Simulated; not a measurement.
Gas-phase electronic energies from the program, PBE0-D4/def2-TZVP geometries. CBS: MP2 limit from def2 TZ/QZ plus the TZ coupled-cluster correction, frozen cores. DFT in def2-TZVPP. B3LYP here is the variant with VWN-RPA as its local correlation; programs differ in this. For Br outer-core shells are correlated without core-valence functions, which leaves a few kJ/mol of doubt a bond. Scalar relativity is left out up to krypton. Each species was taken in one conformer, which may not be the lowest.

`NB(Cl)Br` + `CC[SiH](Cl)Cl` → `CB(Cl)Br` + `NC[SiH](Cl)Cl`  (redistribution)

`NB(Cl)Br`:

```xyz
6

N     0.069   -0.289    0.765
B    -0.010    0.220   -0.517
Cl    1.221    1.318   -1.121
Br   -1.482   -0.278   -1.656
H    -0.619   -0.919    1.140
H     0.821   -0.053    1.390
```

`CC[SiH](Cl)Cl`:

```xyz
11

C     0.709   -0.836    0.973
C     0.380   -0.403   -0.453
Si   -0.769    1.050   -0.539
Cl   -1.124    1.546   -2.495
Cl   -2.553    0.583    0.360
H    -0.190   -1.146    1.511
H     1.405   -1.678    0.976
H     1.171   -0.026    1.543
H    -0.075   -1.222   -1.019
H     1.288   -0.121   -0.997
H    -0.242    2.253    0.141
```

`CB(Cl)Br`:

Z-matrix (Å, degrees):
```
C
B 1 1.551
H 1 1.090 2 113.2
H 1 1.095 2 110.0 3 122.4
H 1 1.095 2 109.6 3 -121.8
Cl 2 1.745 1 122.3 3 1.7
Br 2 1.918 1 120.0 3 -178.5
```

`NC[SiH](Cl)Cl`:

Cartesian coordinates in Å:
```
N -0.116 0.336 -1.573
C 0.595 -0.381 -0.521
Si -0.083 -0.124 1.207
Cl -0.019 1.882 1.636
Cl -2.046 -0.725 1.227
H -1.090 0.058 -1.597
H -0.099 1.334 -1.398
H 0.587 -1.453 -0.744
H 1.650 -0.084 -0.530
H 0.620 -0.842 2.293
```

Is it downhill or uphill in electronic energy at CCSD(T)/CBS, and by how much? (An estimate is asked.)

Computed: Uphill: ΔE = +1.63 eV.

What do these levels give: PBE-D4, r2SCAN-D4, PBE0-D4, B3LYP-D4, ωB97X-V, B2PLYP, r2SCAN, HF/def2-TZVPP, MP2/def2-TZVPP, MP2/def2-QZVPP, HF/CBS(def2), CCSD/CBS(def2)? (Estimate.)

The program gave: PBE-D4 1.54, r2SCAN-D4 1.61, PBE0-D4 1.60, B3LYP-D4 1.62, ωB97X-V 1.61, B2PLYP 1.65, r2SCAN 1.61, HF/def2-TZVPP 1.70, MP2/def2-TZVPP 1.69, MP2/def2-QZVPP 1.68, HF/CBS(def2) 1.70, CCSD/CBS(def2) 1.65 eV.

Largest T1 diagnostic among the species: 0.010.

From PBE to PBE0 (25 % exact exchange), in def2-TZVPP and without D4, ΔE moves by +0.06 eV.

Wall times of runs on species here (6 to 11 atoms): PBE-D4/def2-TZVPP single point (4 runs), 1.8 to 11 s each on 2 to 4 threads; r2SCAN-D4/def2-TZVPP single point (4 runs), 3.6 to 16 s each on 2 to 4 threads; wB97X-V/def2-TZVPP single point (4 runs), 4.8 to 36 s each on 2 to 4 threads; MP2/def2-QZVPP single point (3 runs), 12 to 25 s each on 2 to 4 threads, plus one NVIDIA H100 GPU for one of the runs; CCSD(T)/def2-TZVPP single point (4 runs), 8 s to 3.2 min each on 2 to 4 threads, plus one NVIDIA H100 GPU for 2 of the runs; PBE0-D4/def2-TZVP vibrational analysis (2 runs), 72 s to 3.1 min each on 2 threads. The processor was Arm Neoverse V1 (where recorded). Some hosts and some GPUs were shared, so the times are rough. The program was a development build.
